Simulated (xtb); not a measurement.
xtb input:

```bash
xtb mol.xyz --gfn 2 --ohess tight --chrg -1 --uhf 0
```
mol.xyz:
```
4

Bi     0.03937752     0.01735890     0.88885165
F      1.37690142    -0.95802994    -0.35195346
F      0.11479262     1.61853948    -0.41185470
O     -1.48145509    -0.71974973    -0.19181566
```

### Question
Which total energy does the run end on?

### Answer
-16.14462 Eh (GFN2-xTB).

It need not be the lowest isomer of its formula. Whether it binds its extra electron was not tested at this geometry.
